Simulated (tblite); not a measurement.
Compound: C₄H₁₁NSi.
Numbering: `[CH3:1][N:2]([SiH3:3])[CH:4]1[CH2:5][CH2:6]1` (hydrogens: H7, H8, H9 on C1; H10, H11, H12 on Si3; H13 on C4; H14, H15 on C5; H16, H17 on C6)

Geometry (GFN2-xTB, Å), atoms numbered from 1 in this order:
```
atom  x, y, z in Å
C1    -1.3168   -0.9437    0.8930
N2    -0.6202   -0.0224    0.0244
Si3   -1.4894    0.8949   -1.1462
C4     0.7360   -0.4095   -0.1923
C5     1.7381   -0.2046    0.9085
C6     1.7991    0.6322   -0.3336
H7    -2.3235   -0.5782    1.0793
H8    -0.7883   -1.0285    1.8458
H9    -1.3867   -1.9464    0.4525
H10   -0.5710    1.9180   -1.6353
H11   -1.9957    0.1241   -2.2961
H12   -2.6281    1.4526   -0.4154
H13    0.8564   -1.3173   -0.7860
H14    1.3979    0.2780    1.8114
H15    2.4909   -0.9616    1.0697
H16    2.5956    0.4606   -1.0418
H17    1.4985    1.6640   -0.2479
```

Level: GFN2-xTB in tblite, geometry and Hessian alike; calculated harmonic values, unscaled, isolated species. Errors from tens to a few hundred cm⁻¹ against measured bands are possible. Modes of hydrogen on silicon can be 10 to 20 % off. One conformer, not necessarily the lowest.

Harmonic wavenumbers (cm⁻¹): 85.0, 96.3, 168.2, 196.0, 199.7, 301.1, 396.1, 437.8, 569.9, 619.1, 670.0, 748.9, 800.9, 816.1, 826.4, 857.7, 923.1, 985.5, 1029.9, 1066.0, 1074.6, 1080.1, 1101.5, 1113.6, 1156.7, 1191.4, 1249.6, 1292.2, 1365.8, 1419.8, 1426.2, 1478.6, 1484.2, 1506.9, 2154.9, 2251.1, 2287.0, 2889.7, 2917.3, 2962.3, 3029.7, 3083.7, 3087.4, 3101.2, 3117.3.

A = 4538, B = 2130, C = 1576 MHz; mass 101.066 u (most abundant isotopes); point group C1, symmetry number 1.

Problem. Zero-point energy?

Solution. ½Σν̃ = 30308 cm⁻¹ = 362.57 kJ/mol.

Problem. Entropy at 350 K, 1 bar (ideal gas, RRHO, classical rotation)?

Solution. Translation 169.75, rotation 116.84, vibration 103.30: S = 389.9 J/(mol K).

Problem. And Cp and H(350 K) − H(0)?

Solution. Cp = 154.35 J/(mol K), of which vibrations give 121.09 (their classical limit is 45 R = 374.2); H(350 K) − H(0) = 31.68 kJ/mol without the zero-point energy, 20.04 from vibrations.

Problem. How do the functions run with temperature in this model?

Solution. 
```json
{"T (K)": "50", "S (J/(mol K))": "227.4", "Cp (J/(mol K))": "46.5", "H − H(0) (kJ/mol)": "1.87", "G − H(0) (kJ/mol)": "-9.50", "ln q(vib)": "0.17"}
{"T (K)": "100", "S (J/(mol K))": "265.9", "Cp (J/(mol K))": "65.7", "H − H(0) (kJ/mol)": "4.70", "G − H(0) (kJ/mol)": "-21.89", "ln q(vib)": "0.87"}
{"T (K)": "298.15", "S (J/(mol K))": "366.8", "Cp (J/(mol K))": "134.4", "H − H(0) (kJ/mol)": "24.20", "G − H(0) (kJ/mol)": "-85.16", "ln q(vib)": "4.53"}
{"T (K)": "373.15", "S (J/(mol K))": "400.1", "Cp (J/(mol K))": "163.0", "H − H(0) (kJ/mol)": "35.36", "G − H(0) (kJ/mol)": "-113.92", "ln q(vib)": "5.99"}
{"T (K)": "500", "S (J/(mol K))": "453.8", "Cp (J/(mol K))": "205.2", "H − H(0) (kJ/mol)": "58.81", "G − H(0) (kJ/mol)": "-168.12", "ln q(vib)": "8.54"}
{"T (K)": "750", "S (J/(mol K))": "549.2", "Cp (J/(mol K))": "264.8", "H − H(0) (kJ/mol)": "118.11", "G − H(0) (kJ/mol)": "-293.80", "ln q(vib)": "13.60"}
{"T (K)": "1000", "S (J/(mol K))": "631.1", "Cp (J/(mol K))": "303.7", "H − H(0) (kJ/mol)": "189.50", "G − H(0) (kJ/mol)": "-441.60", "ln q(vib)": "18.44"}
```

q(vib) and H(0) count from the zero-point level.

Problem. What must be added to the electronic energy to get the Gibbs energy at 350 K and 1 bar?

Solution. ZPE + [H(350 K) − H(0)] − T·S = 362.57 + 31.68 − 136.46 = 257.79 kJ/mol.

Hindered rotation and anharmonicity are outside this model. Other conformers, if any are populated, would add a mixing term that is left out. The structure is chiral; the term R ln 2 for an equal mix with its mirror image is left out.
